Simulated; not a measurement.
## Nudged elastic band run: Cl3GeH3O2

The input (input.yaml):

```yaml
crystal:
  periodic: [false, false, false]
  atoms:
    - { symbol: Ge, position_ang: [-0.272467, -0.298873, -0.125404] }
    - { symbol: O, position_ang: [-0.003808, 0.391316, 1.445408] }
    - { symbol: H, position_ang: [-0.472507, -0.021688, 2.158933] }
    - { symbol: Cl, position_ang: [1.597613, -0.642538, -1.070647] }
    - { symbol: Cl, position_ang: [-1.408244, 1.028016, -1.340666] }
    - { symbol: O, position_ang: [-1.138487, -1.769375, 0.157225] }
    - { symbol: H, position_ang: [-1.454858, -2.274057, -0.5772] }
    - { symbol: Cl, position_ang: [1.949374, 2.874597, 2.630633] }
    - { symbol: H, position_ang: [1.237986, 1.932001, 2.143018] }
basis:
  gaussian: { orbitals: def2-SVP }
hamiltonian:
  xc: hf
neb:
  order_check: false
  images: 7
  f_tol: 0.05
  max_iterations: 60
  final_atoms:
    - { symbol: Ge, position_ang: [0.61650454, 0.07778005, -0.63485901] }
    - { symbol: O, position_ang: [-0.91640733, 0.15402765, 2.45849264] }
    - { symbol: H, position_ang: [-1.68891681, 0.6915904, 2.3593004] }
    - { symbol: Cl, position_ang: [1.54632789, -0.59132758, -2.42040838] }
    - { symbol: Cl, position_ang: [-1.03170768, 1.34773828, -1.12895359] }
    - { symbol: O, position_ang: [0.10480165, -1.29910706, 0.25262023] }
    - { symbol: H, position_ang: [-0.30502256, -1.08545404, 1.08878] }
    - { symbol: Cl, position_ang: [2.00763862, 1.25523419, 0.48740094] }
    - { symbol: H, position_ang: [-0.29861633, 0.66891711, 2.95892678] }
  initial_path:
    images:
      - { positions_ang: [[-0.272467, -0.298873, -0.125404], [-0.003808, 0.391316, 1.445408], [-0.472507, -0.021688, 2.158933], [1.597613, -0.642538, -1.070647], [-1.408244, 1.028016, -1.340666], [-1.138487, -1.769375, 0.157225], [-1.454858, -2.274057, -0.5772], [1.949374, 2.874597, 2.630633], [1.237986, 1.932001, 2.143018]] }
      - { positions_ang: [[-0.20314064, -0.23389891, -0.09152772], [-0.00718004, 0.31833079, 1.61542252], [-0.58768739, -0.05384311, 2.23671244], [1.72466553, -0.50894784, -0.97906242], [-1.30956294, 1.20370933, -1.21980527], [-1.06338692, -1.70459255, -0.00537742], [-1.4175658, -2.18553573, -0.35719691], [1.7968669, 2.65304838, 2.14492698], [1.10159331, 1.73112863, 2.0772078]] }
      - { positions_ang: [[-0.13381429, -0.16892481, -0.05765143], [-0.01055208, 0.24534558, 1.78543704], [-0.70286777, -0.08599821, 2.31449189], [1.85171805, -0.37535769, -0.88747785], [-1.21088187, 1.37940265, -1.09894454], [-0.98828684, -1.63981009, -0.16797984], [-1.3802736, -2.09701447, -0.13719382], [1.64435979, 2.43149976, 1.65922095], [0.96520062, 1.53025627, 2.01139759]] }
      - { positions_ang: [[-0.06448793, -0.10395072, -0.02377515], [-0.01392412, 0.17236037, 1.95545156], [-0.81804816, -0.11815332, 2.39227133], [1.97877058, -0.24176753, -0.79589327], [-1.11220081, 1.55509598, -0.9780838], [-0.91318677, -1.57502764, -0.33058226], [-1.3429814, -2.0084932, 0.08280927], [1.49185269, 2.20995114, 1.17351493], [0.82880792, 1.3293839, 1.94558739]] }
      - { positions_ang: [[0.00483843, -0.03897662, 0.01010114], [-0.01729617, 0.09937517, 2.12546608], [-0.93322854, -0.15030842, 2.47005077], [2.1058231, -0.10817737, -0.70430869], [-1.01351975, 1.73078931, -0.85722307], [-0.83808669, -1.51024518, -0.49318468], [-1.3056892, -1.91997193, 0.30281236], [1.33934558, 1.98840252, 0.6878089], [0.69241523, 1.12851154, 1.87977718]] }
      - { positions_ang: [[0.15775496, -0.00978745, -0.1511389], [-0.24207396, 0.11303829, 2.20872272], [-1.12215061, 0.06016628, 2.44236318], [1.9659493, -0.22896493, -1.13333361], [-1.01806673, 1.63502655, -0.9251557], [-0.6023646, -1.45746065, -0.30673345], [-1.05552254, -1.71134246, 0.49930427], [1.50641884, 1.80511044, 0.63770691], [0.44465734, 1.01361293, 2.14956458]] }
      - { positions_ang: [[0.31067148, 0.01940171, -0.31237894], [-0.46685175, 0.12670141, 2.29197936], [-1.31107268, 0.27064099, 2.41467559], [1.82607549, -0.34975248, -1.56235854], [-1.02261371, 1.53926379, -0.99308833], [-0.36664252, -1.40467612, -0.12028222], [-0.80535588, -1.50271299, 0.69579618], [1.6734921, 1.62181835, 0.58760492], [0.19689945, 0.89871432, 2.41935198]] }
      - { positions_ang: [[0.46358801, 0.04859088, -0.47361897], [-0.69162954, 0.14036453, 2.375236], [-1.49999474, 0.4811157, 2.38698799], [1.68620169, -0.47054003, -1.99138346], [-1.02716069, 1.44350104, -1.06102096], [-0.13092043, -1.35189159, 0.06616901], [-0.55518922, -1.29408351, 0.89228809], [1.84056536, 1.43852627, 0.53750293], [-0.05085844, 0.78381572, 2.68913938]] }
      - { positions_ang: [[0.61650454, 0.07778005, -0.63485901], [-0.91640733, 0.15402765, 2.45849264], [-1.68891681, 0.6915904, 2.3593004], [1.54632789, -0.59132758, -2.42040838], [-1.03170768, 1.34773828, -1.12895359], [0.10480165, -1.29910706, 0.25262023], [-0.30502256, -1.08545404, 1.08878], [2.00763862, 1.25523419, 0.48740094], [-0.29861633, 0.66891711, 2.95892678]] }
```

Launched with:

```bash
$ dft run input.yaml --threads 4 --pin off --max-ram 5120MiB --backend cpu --events-out ev --progress --plain --runs-dir out
```

Output, in part (warnings, iteration lines, the closing report on the highest movable image, with atoms numbered from 0):

```
NEB end point (image 0): max|allowed force component| = 1.910e-2 eV/Å (the criterion of neb.relax_end_points is 1.000e-2)
NEB end point (image 8): max|allowed force component| = 2.883e-2 eV/Å (the criterion of neb.relax_end_points is 1.000e-2)
NEB iter   1: max|band force component| = 6.169e1 eV/Å  barrier→ = 10.0424 eV  barrier← = 10.5390 eV  Δτ_max = 0.2000 Å  (320 SCF iters)
NEB iter   2: max|band force component| = 4.443e0 eV/Å  barrier→ = 3.1404 eV  barrier← = 3.6370 eV  Δτ_max = 0.2000 Å  (278 SCF iters)
NEB iter   3: max|band force component| = 9.167e0 eV/Å  barrier→ = 2.2146 eV  barrier← = 2.7112 eV  Δτ_max = 0.1007 Å  (246 SCF iters)
NEB iter   4: max|band force component| = 1.432e0 eV/Å  barrier→ = 1.8567 eV  barrier← = 2.3533 eV  Δτ_max = 0.1981 Å  (228 SCF iters)
NEB iter   5: max|band force component| = 1.583e0 eV/Å  barrier→ = 1.6705 eV  barrier← = 2.1671 eV  Δτ_max = 0.0998 Å  (227 SCF iters)
NEB iter   6: max|band force component| = 1.233e0 eV/Å  barrier→ = 1.4605 eV  barrier← = 1.9571 eV  Δτ_max = 0.0989 Å  (228 SCF iters)
NEB iter   7: max|band force component| = 1.404e0 eV/Å  barrier→ = 1.4040 eV  barrier← = 1.9006 eV  Δτ_max = 0.0501 Å  (228 SCF iters)
NEB iter   8: max|band force component| = 9.419e-1 eV/Å  barrier→ = 1.3394 eV  barrier← = 1.8360 eV  Δτ_max = 0.0503 Å  (232 SCF iters)
NEB iter   9: max|band force component| = 4.659e-1 eV/Å  barrier→ = 1.2736 eV  barrier← = 1.7702 eV  CI = image 4  Δτ_max = 0.1008 Å  (233 SCF iters)
NEB iter  10: max|band force component| = 7.014e-1 eV/Å  barrier→ = 1.4267 eV  barrier← = 1.9233 eV  CI = image 4  Δτ_max = 0.1009 Å  (231 SCF iters)
NEB iter  11: max|band force component| = 7.180e-1 eV/Å  barrier→ = 1.4813 eV  barrier← = 1.9779 eV  CI = image 4  Δτ_max = 0.1008 Å  (226 SCF iters)
NEB iter  12: max|band force component| = 6.460e-1 eV/Å  barrier→ = 1.4567 eV  barrier← = 1.9533 eV  CI = image 4  Δτ_max = 0.1007 Å  (238 SCF iters)
NEB iter  13: max|band force component| = 5.837e-1 eV/Å  barrier→ = 1.4245 eV  barrier← = 1.9210 eV  CI = image 4  Δτ_max = 0.1010 Å  (237 SCF iters)
NEB iter  14: max|band force component| = 4.926e-1 eV/Å  barrier→ = 1.3999 eV  barrier← = 1.8965 eV  CI = image 4  Δτ_max = 0.0990 Å  (228 SCF iters)
NEB iter  15: max|band force component| = 3.736e-1 eV/Å  barrier→ = 1.3744 eV  barrier← = 1.8709 eV  CI = image 4  Δτ_max = 0.0983 Å  (229 SCF iters)
NEB iter  16: max|band force component| = 2.969e-1 eV/Å  barrier→ = 1.3509 eV  barrier← = 1.8474 eV  CI = image 4  Δτ_max = 0.0989 Å  (223 SCF iters)
NEB iter  17: max|band force component| = 1.821e-1 eV/Å  barrier→ = 1.3306 eV  barrier← = 1.8271 eV  CI = image 4  Δτ_max = 0.0994 Å  (222 SCF iters)
NEB iter  18: max|band force component| = 2.298e-1 eV/Å  barrier→ = 1.3157 eV  barrier← = 1.8123 eV  CI = image 4  Δτ_max = 0.0502 Å  (223 SCF iters)
NEB iter  19: max|band force component| = 2.248e-1 eV/Å  barrier→ = 1.3073 eV  barrier← = 1.8039 eV  CI = image 4  Δτ_max = 0.0502 Å  (227 SCF iters)
NEB iter  20: max|band force component| = 2.033e-1 eV/Å  barrier→ = 1.2996 eV  barrier← = 1.7962 eV  CI = image 4  Δτ_max = 0.0517 Å  (223 SCF iters)
NEB iter  21: max|band force component| = 4.746e-1 eV/Å  barrier→ = 1.2941 eV  barrier← = 1.7906 eV  CI = image 4  Δτ_max = 0.0252 Å  (225 SCF iters)
NEB iter  22: max|band force component| = 1.752e-1 eV/Å  barrier→ = 1.2917 eV  barrier← = 1.7883 eV  CI = image 4  Δτ_max = 0.0501 Å  (227 SCF iters)
NEB iter  23: max|band force component| = 8.073e-2 eV/Å  barrier→ = 1.2893 eV  barrier← = 1.7858 eV  CI = image 4  Δτ_max = 0.1000 Å  (226 SCF iters)
NEB iter  24: max|band force component| = 7.722e-2 eV/Å  barrier→ = 1.2880 eV  barrier← = 1.7845 eV  CI = image 4  Δτ_max = 0.0984 Å  (226 SCF iters)
NEB iter  25: max|band force component| = 6.125e-1 eV/Å  barrier→ = 1.2875 eV  barrier← = 1.7841 eV  CI = image 4  Δτ_max = 0.0501 Å  (223 SCF iters)
NEB iter  26: max|band force component| = 3.219e-1 eV/Å  barrier→ = 1.2873 eV  barrier← = 1.7838 eV  CI = image 4  Δτ_max = 0.1011 Å  (219 SCF iters)
NEB iter  27: max|band force component| = 8.186e-1 eV/Å  barrier→ = 1.2871 eV  barrier← = 1.7837 eV  CI = image 4  Δτ_max = 0.0502 Å  (218 SCF iters)
NEB iter  28: max|band force component| = 1.218e-1 eV/Å  barrier→ = 1.2871 eV  barrier← = 1.7836 eV  CI = image 4  Δτ_max = 0.1005 Å  (222 SCF iters)
NEB iter  29: max|band force component| = 8.353e-2 eV/Å  barrier→ = 1.2870 eV  barrier← = 1.7836 eV  CI = image 4  Δτ_max = 0.1003 Å  (212 SCF iters)
NEB iter  30: max|band force component| = 1.920e-1 eV/Å  barrier→ = 1.2870 eV  barrier← = 1.7836 eV  CI = image 4  Δτ_max = 0.0500 Å  (211 SCF iters)
NEB iter  31: max|band force component| = 1.755e-1 eV/Å  barrier→ = 1.2870 eV  barrier← = 1.7836 eV  CI = image 4  Δτ_max = 0.0501 Å  (196 SCF iters)
NEB iter  32: max|band force component| = 8.706e-2 eV/Å  barrier→ = 1.2870 eV  barrier← = 1.7836 eV  CI = image 4  Δτ_max = 0.0499 Å  (196 SCF iters)
NEB iter  33: max|band force component| = 1.822e-1 eV/Å  barrier→ = 1.2870 eV  barrier← = 1.7835 eV  CI = image 4  Δτ_max = 0.0250 Å  (198 SCF iters)
NEB iter  34: max|band force component| = 6.523e-2 eV/Å  barrier→ = 1.2870 eV  barrier← = 1.7835 eV  CI = image 4  Δτ_max = 0.0501 Å  (191 SCF iters)
NEB iter  35: max|band force component| = 2.784e-1 eV/Å  barrier→ = 1.2870 eV  barrier← = 1.7835 eV  CI = image 4  Δτ_max = 0.0252 Å  (192 SCF iters)
NEB iter  36: max|band force component| = 4.737e-2 eV/Å  barrier→ = 1.2870 eV  barrier← = 1.7835 eV  CI = image 4  Δτ_max = 0.0000 Å  (411 SCF iters)
Total energy: -98086.89147128 eV, -3604.6267758866 hartree
Atom 0 at     0.030097     0.037389     0.054040 Å, force    -0.000437    -0.000651     0.000726 eV/Å
Atom 1 at     0.154024     0.171501     1.892683 Å, force     0.000051     0.002738     0.001391 eV/Å
Atom 2 at    -0.492631    -0.216727     2.475206 Å, force    -0.000102    -0.001537    -0.001214 eV/Å
Atom 3 at     1.845055    -0.485878    -0.880958 Å, force    -0.000101     0.000198     0.000180 eV/Å
Atom 4 at    -1.207282     1.405769    -0.980944 Å, force     0.000314    -0.000102     0.000134 eV/Å
Atom 5 at    -0.929547    -1.409752     0.224898 Å, force     0.000413     0.000818    -0.001053 eV/Å
Atom 6 at    -1.336408    -1.778433    -0.545148 Å, force    -0.000511    -0.000673     0.000679 eV/Å
Atom 7 at     1.355259     2.373954     1.140713 Å, force     0.000209     0.000291    -0.000014 eV/Å
Atom 8 at     0.616035     1.121575     2.040811 Å, force     0.000165    -0.001083    -0.000829 eV/Å
Dipole moment:    -0.769859    -0.951403     0.168450 e Å
```

It converged. A vibrational analysis at the climbing image gives one clearly imaginary mode, 409i cm⁻¹: a first-order saddle point. The orbitals stay closed-shell, which can raise the energy where a bond breaks towards radicals; this wasn't checked here.

Final band (atoms are numbered from 1 in the order of the input):

```csv
image,path coordinate (Å),energy (eV),Ge1–O2 (Å),Cl8–H9 (Å),Ge1–Cl8 (Å)
0,0.00,0.00,1.74,1.28,4.75
1,0.74,0.00,1.74,1.28,4.50
2,1.48,0.02,1.74,1.28,4.02
3,2.21,0.31,1.75,1.30,3.34
4,2.95,1.29,1.85,1.71,2.90
5,4.52,0.31,2.20,2.45,2.21
6,6.08,-0.20,3.28,2.77,2.13
7,7.65,-0.46,3.51,2.91,2.15
8,9.21,-0.50,3.45,3.43,2.14
```

Time of the run: 7.4 min on 4 threads of Arm Neoverse V1, with other jobs on the host, peak memory 0.36 GiB.
